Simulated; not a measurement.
The nobelium ion No2+, 100 electrons, occupied as [Rn] 5f13 7f1 (not the ground configuration). Method: Dirac Kohn-Sham, PBE, spin-unpolarised, spherical densities, finite nucleus; open shells fill j = l - 1/2 first; Fermi nuclear charge, rms radius 5.9 fm (estimated from 0.836 A^(1/3) + 0.57 fm); computed with a radial shooting solver on a logarithmic mesh with Libxc functionals. Some entries of the table are withheld. Estimate them.

orbital  occ.  eigenvalue (Ry)  r(max) (bohr)  <r^2> (bohr^2)
1s1/2       2        -10987.71       0.006636       0.0001930
2s1/2       2        -2139.057        0.04114        0.002789
2p1/2       2        -2073.938        0.02831        0.001866
2p3/2       4        -1597.226        0.03864        0.003019
3s1/2       2        -558.3347         0.1170         0.01816
3p1/2       2        -527.6499         0.1074         0.01609
3p3/2       4        -414.8880         0.1276         0.02209
3d3/2       4        -366.6673        0.09730         0.01635
3d5/2       6        -345.3504         0.1025         0.01792
4s1/2       2        -151.6595         0.2592             (1)
4p1/2       2        -137.2105         0.2540         0.08109
4p3/2       4        -106.3285         0.2920          0.1064
4d3/2       4        -83.57611         0.2784          0.1031
4d5/2       6        -78.15931         0.2888          0.1106
4f5/2       6        -48.17859         0.2400         0.09899
4f7/2       8        -46.65603         0.2445          0.1025
5s1/2       2        -36.56422         0.5250          0.3339
5p1/2       2        -30.50125         0.5343          0.3539
5p3/2       4        -22.36692         0.6093          0.4650
5d3/2       4        -13.50043         0.6420          0.5562
5d5/2       6        -12.30442         0.6651          0.6013
6s1/2       2         -6.61305          1.095           1.600
6p1/2       2         -4.76456          1.180           1.961
6p3/2       4         -3.46794          1.395           2.808
5f5/2       6         -2.51458         0.7738           1.195
5f7/2       7         -2.33361         0.7904           1.279
7f5/2       1              (2)            (3)           111.7
7f7/2       0              (4)            (5)           112.4

Answer. 
(1) 4s1/2 <r^2> (bohr^2): 0.08252
(2) 7f5/2 eigenvalue (Ry): -0.31987
(3) 7f5/2 r(max) (bohr): 10.57
(4) 7f7/2 eigenvalue (Ry): -0.31821
(5) 7f7/2 r(max) (bohr): 10.63

The calculation behind this took 0.22 s of wall time on one thread (processor not recorded).
